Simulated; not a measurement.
Coupled-cluster diagnostics for GaN2⁻ (the lowest singlet isomer of a short search).

Geometry of the singlet (r2SCAN-D4/def2-TZVPD):

```xyz
3

Ga    0.5943   -1.2136    0.2423
N    -0.6779    0.5106    0.3310
N     0.0836    0.7030   -0.5733
```

Correlated methods freeze 11 core orbitals; core or outer-core shells of Ga are correlated, in sets that lack core-valence functions. The geometry of the singlet was relaxed on an unsound state (restricted singlet, unstable towards broken spin symmetry). In the triplet geometry the species has come apart into loosely held pieces. The structure comes from a short search, and lower isomers may exist.

Geometry of the charge -1 triplet (r2SCAN-D4/def2-TZVPD):

```csv
atom,x (Å),y (Å),z (Å)
Ga1,0.216,-1.622,-0.920
N2,0.386,0.989,0.263
N3,-0.602,0.633,0.657
```

Geometry of the charge -1 quintet (r2SCAN-D4/def2-TZVPD):

| atom | x (Å) | y (Å) | z (Å) |
| --- | --- | --- | --- |
| Ga1 | 0.502 | 1.081 | 0.404 |
| N2 | 0.158 | -0.868 | 0.167 |
| N3 | -0.660 | -0.213 | -0.571 |

Q: Estimate the CCSD(T) correlation energy, the shares of MP2 and (T), T1 and the reference's ⟨S²⟩ for: charge -1, singlet, own geometry in def2-TZVPPD; charge -1, triplet, own geometry in def2-TZVPPD; charge -1, quintet, own geometry in def2-TZVPPD; charge 0, doublet, vertical in def2-TZVPPD; and the rough time on 4 threads of Arm Neoverse V2 on a shared host.

A: 
```csv
state,basis,correlation (eV),MP2 share (%),(T) share (%),T1,⟨S²⟩ (pure),wall time,remarks
"charge -1, singlet, own geometry",def2-TZVPPD,-17.985,96.1,5.8,0.019,0.00 (0.00),3.3 s,restricted SCF unstable
"charge -1, triplet, own geometry",def2-TZVPPD,-16.601,95.4,4.9,0.020,2.03 (2.00),7 s,–
"charge -1, quintet, own geometry",def2-TZVPPD,-16.264,95.2,5.2,0.025,6.04 (6.00),6.5 s,–
"charge 0, doublet, vertical",def2-TZVPPD,-16.561,94.8,5.2,0.027,0.77 (0.75),6.5 s,–
```
Customary marks for T1 are 0.02 (closed shells), 0.045 (open shells) and about 0.05 (3d metals). T1 exceeds 0.02 in 3 of 4 rows and 0.045 in 0; the higher it lies, the less the single-reference result can be trusted.
